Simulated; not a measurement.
Reaction (substitution at a C–Al bond): `C[CH]1[CH2][Al]1[CH3]` + `C[NH][Hf]([Cl])([O]C)[N](C)C` → `C[O][Hf]([Cl])([N](C)C)[N](C)C` + `C[CH]1[CH2][AlH]1`

Gas-phase electronic energies from the program, PBE0-D4/def2-TZVP geometries. CBS: MP2 limit from def2 TZ/QZ plus the TZ coupled-cluster correction, frozen cores. Functionals use def2-TZVPP. B3LYP here is the variant with VWN-RPA as its local correlation; programs differ in this. def2 core potentials past Kr. For Hf outer-core shells are correlated without core-valence functions, which leaves a few kJ/mol of doubt a bond. One conformer a species, not always the lowest.

`C[CH]1[CH2][Al]1[CH3]`:

Z-matrix (Å, degrees):
```
C
C 1 1.509
H 1 1.095 2 111.8
H 1 1.098 2 111.7 3 119.7
H 1 1.094 2 111.6 3 -119.7
C 2 1.588 1 117.0 3 -53.2
Al 2 1.914 1 131.5 3 26.6
H 2 1.094 1 111.1 3 179.7
H 6 1.093 2 112.1 1 15.7
H 6 1.089 2 116.3 1 -111.6
C 7 1.945 2 156.6 1 76.2
H 11 1.095 7 109.4 2 82.3
H 11 1.092 7 111.8 2 -36.5
H 11 1.092 7 111.8 2 -158.8
```

`C[NH][Hf]([Cl])([O]C)[N](C)C`:

Cartesian coordinates in Å:
```
C -2.761 -1.484 -0.402
N -1.527 -1.155 0.283
Hf -0.463 0.552 0.000
Cl -1.836 2.408 0.647
O 0.121 0.712 -1.817
C 0.266 0.627 -3.195
N 1.159 0.384 1.188
C 0.876 0.350 2.606
C 2.567 0.345 0.891
H -2.674 -2.386 -1.021
H -3.598 -1.628 0.292
H -3.053 -0.667 -1.071
H -1.240 -1.897 0.907
H 1.326 0.657 -3.468
H -0.237 1.465 -3.688
H -0.160 -0.307 -3.579
H -0.205 0.401 2.794
H 1.332 1.198 3.135
H 1.242 -0.576 3.072
H 2.731 0.382 -0.188
H 3.099 1.194 1.343
H 3.034 -0.574 1.272
```

`C[O][Hf]([Cl])([N](C)C)[N](C)C`:

Cartesian coordinates in Å:
```
C -2.574 2.236 -0.694
O -1.728 1.139 -0.790
Hf -0.192 -0.005 -0.885
Cl 0.446 -0.463 -3.152
N 1.396 0.851 0.045
C 1.817 2.126 -0.487
C 2.189 0.431 1.169
N -0.595 -1.711 0.118
C -1.749 -2.133 0.866
C 0.433 -2.724 0.039
H -2.089 3.064 -0.165
H -3.484 1.967 -0.146
H -2.866 2.585 -1.690
H 1.197 2.424 -1.343
H 1.745 2.929 0.261
H 2.856 2.095 -0.848
H 1.838 -0.531 1.550
H 2.137 1.155 1.996
H 3.249 0.322 0.899
H -2.213 -3.027 0.425
H -1.487 -2.381 1.905
H -2.501 -1.341 0.890
H 1.289 -2.375 -0.554
H 0.818 -2.993 1.034
H 0.067 -3.642 -0.441
```

`C[CH]1[CH2][AlH]1`:

```xyz
11

C    -0.570   -0.583   -1.215
C    -0.321   -0.329    0.252
C     1.126    0.161    0.664
Al   -0.280    1.314    1.235
H    -1.627   -0.779   -1.414
H    -0.282    0.275   -1.831
H     0.005   -1.444   -1.577
H    -0.619   -1.186    0.862
H     1.719    0.490   -0.192
H     1.710   -0.519    1.281
H    -0.862    2.601    1.935
```

(1) Is it downhill or uphill in electronic energy at CCSD(T)/CBS, and by how much? (Best estimate.)

(2) What do these levels give: PBE-D4, r2SCAN-D4, PBE0-D4, B3LYP-D4, ωB97X-V, PBE0, B3LYP, HF/def2-TZVPP, MP2/def2-TZVPP, CCSD/def2-TZVPP, SCS-MP2/def2-QZVPP, HF/CBS(def2)? (An estimate is asked.)

Largest T1 diagnostic among the species: 0.014.

## Answers

(1) The program gave: Uphill: ΔE = +0.70 eV.

(2) The calculation gave: PBE-D4 0.69, r2SCAN-D4 0.72, PBE0-D4 0.70, B3LYP-D4 0.68, ωB97X-V 0.67, PBE0 0.75, B3LYP 0.78, HF/def2-TZVPP 0.73, MP2/def2-TZVPP 0.66, CCSD/def2-TZVPP 0.67, SCS-MP2/def2-QZVPP 0.68, HF/CBS(def2) 0.74 eV.

The D4 term adds −0.09 eV with B3LYP and −0.05 eV with PBE0; it sums over pairs of atoms, weighted by their polarisabilities, and B3LYP, whose exchange is more repulsive, gets the larger term. In def2-TZVPP, CCSD(T) changes the Hartree–Fock value by −0.08 eV (the triples alone add −0.02 eV) and MP2 changes it by −0.07 eV.

Wall times of runs on species here (11 to 25 atoms): PBE-D4/def2-TZVPP single point (4 runs), 3.1 to 23 s each on 2 to 4 threads, plus one NVIDIA H100 GPU for 2 of the runs; B3LYP-D4/def2-TZVPP single point (4 runs), 5.5 to 19 s each on 2 to 4 threads, plus one NVIDIA H100 GPU for 2 of the runs; r2SCAN-D4/def2-TZVPP single point (4 runs), 5.5 to 27 s each on 2 to 4 threads, plus one NVIDIA H100 GPU for 2 of the runs; MP2/def2-QZVPP single point (4 runs), 21 to 39 s each on 2 to 4 threads, plus one NVIDIA H100 GPU for 2 of the runs; PBE0-D4/def2-TZVP relaxation (4 runs), 34 s to 5.1 min each on 2 to 4 threads, plus one NVIDIA H100 GPU for 2 of the runs; CCSD(T)/def2-TZVPP single point (4 runs), 50 s to 7.1 min each on 2 to 4 threads, plus one NVIDIA H100 GPU for 2 of the runs. The processor was Arm Neoverse V1 (where recorded). Some hosts and some GPUs were shared with other jobs. The program was a development build.
